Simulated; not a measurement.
Calculated with an electronic-structure code (gas phase, PBE0-D4/def2-TZVP geometries, no zero-point term in ΔE). CCSD(T)/CBS adds triple-zeta CCSD(T) − MP2 to the extrapolated MP2 energy (def2 sets, frozen cores). Functionals use def2-TZVPP. B3LYP here is the variant with VWN-RPA as its local correlation; programs differ in this. For Se outer-core shells are correlated without core-valence functions, which leaves a few kJ/mol of doubt a bond. Scalar relativity is left out up to krypton. Each species was taken in one conformer, which may not be the lowest.

`BC(F)[SiH2]F` + `CC(O)[SeH]` → `B[Se]C(C)O` + `FC[SiH2]F`  (ligand exchange at a B–C bond)

| level | ΔE (eV) |
| --- | --- |
| r2SCAN-D4 | -0.97 |
| B3LYP | -0.95 |

Task: What does CCSD(T)/CBS give? (An estimate is asked.)

Result: Computed: -0.99 eV. The listed levels differ from it by 0.02, 0.04 eV.

Largest T1 diagnostic among the species: 0.013.

In def2-TZVPP, CCSD(T) changes the Hartree–Fock value by −0.09 eV (the triples alone add −0.03 eV) and MP2 changes it by −0.14 eV.

CCSD(T)/CBS has its own doubt, a few kJ/mol and more with outer-core shells, so smaller differences from it don't rank the levels.

Wall times of runs on species here (8 to 12 atoms): PBE0-D4/def2-TZVPP single point (4 runs), 2.2 to 3.7 s each; CCSD(T)/def2-TZVPP single point (4 runs), 78 s to 5.7 min each. They ran on 2 to 4 threads of Arm Neoverse V1 or Arm Neoverse V2. The hosts were shared, and the program was a development build.
